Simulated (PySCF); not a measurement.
Compound: Mo(CO)6, C6MoO6 (singlet state).
Structure used (PBE0-D3(BJ)/def2-SVP), in Å, numbered top down from 1:
```
atom  x, y, z in Å
Mo1    0.0035   -0.0040    0.0018
C2    -0.0179   -0.0152    2.0545
O3    -0.0327   -0.0209    3.1956
C4     0.0210    0.0091   -2.0508
O5     0.0292    0.0176   -3.1920
C6     2.0564   -0.0008    0.0206
O7     3.1977    0.0005    0.0309
C8    -2.0489   -0.0088   -0.0194
O9    -3.1901   -0.0126   -0.0330
C10    0.0004    2.0486    0.0135
O11   -0.0026    3.1898    0.0205
C12    0.0065   -2.0571   -0.0079
O13    0.0080   -3.1982   -0.0122
```

Level of theory: PBE0-D3(BJ)/def2-SVP geometry optimisation, gas phase, def2 core potentials past Kr (PySCF).

**Question.** Which atoms are bound to Mo1, and at what distances?

**Answer.** 6 atoms: C8 2.053 Å, C10 2.053 Å, C4 2.053 Å, C2 2.053 Å, C6 2.053 Å, C12 2.053 Å. The nearest atom not counted as bound is O9, at 3.19 Å (others tie with it).

**Question.** List the angles at Mo1.

**Answer.** 
```json
{"angle": "C10–Mo1–C12", "degrees": "179.9", "distance of the outer atoms (Å)": "4.11"}
{"angle": "C6–Mo1–C8", "degrees": "179.9", "distance of the outer atoms (Å)": "4.11"}
{"angle": "C2–Mo1–C4", "degrees": "179.9", "distance of the outer atoms (Å)": "4.11"}
{"angle": "C4–Mo1–C12", "degrees": "90.1", "distance of the outer atoms (Å)": "2.91"}
{"angle": "C2–Mo1–C6", "degrees": "90.1", "distance of the outer atoms (Å)": "2.91"}
{"angle": "C8–Mo1–C10", "degrees": "90.0", "distance of the outer atoms (Å)": "2.90"}
{"angle": "C4–Mo1–C6", "degrees": "90.0", "distance of the outer atoms (Å)": "2.90"}
{"angle": "C6–Mo1–C12", "degrees": "90.0", "distance of the outer atoms (Å)": "2.90"}
{"angle": "C6–Mo1–C10", "degrees": "90.0", "distance of the outer atoms (Å)": "2.90"}
{"angle": "C2–Mo1–C8", "degrees": "90.0", "distance of the outer atoms (Å)": "2.90"}
{"angle": "C2–Mo1–C10", "degrees": "90.0", "distance of the outer atoms (Å)": "2.90"}
{"angle": "C2–Mo1–C12", "degrees": "90.0", "distance of the outer atoms (Å)": "2.90"}
{"angle": "C4–Mo1–C10", "degrees": "90.0", "distance of the outer atoms (Å)": "2.90"}
{"angle": "C8–Mo1–C12", "degrees": "89.9", "distance of the outer atoms (Å)": "2.90"}
{"angle": "C4–Mo1–C8", "degrees": "89.9", "distance of the outer atoms (Å)": "2.90"}
```

**Question.** What is the shape at Mo1?

**Answer.** Octahedral: the three widest angles are 179.9°, 179.9° and 179.9°, the others run from 89.9° to 90.1°.

**Question.** What are the other bond lengths?

**Answer.** C2–O3 and 5 like bonds 1.141 Å.

**Question.** Give some angles away from the centre.

**Answer.** Mo1–C2–O3 179.9°.

**Question.** What are the rotational constants (commonest isotopes, rigid rotor)?

**Answer.** A = 591.4, B = 591.2, C = 590.8 MHz: a spherical top.

Point group: Oh (tolerance 0.08 Å). Charge 0, singlet. No frequency check.

The PBE0-D3(BJ)/def2-SVP geometry optimisation behind this (13 atoms in its input) took 4.5 min on one thread of Intel Xeon Platinum 8275CL, with a peak memory of 0.97 GiB. The host was shared, so the time is rough.
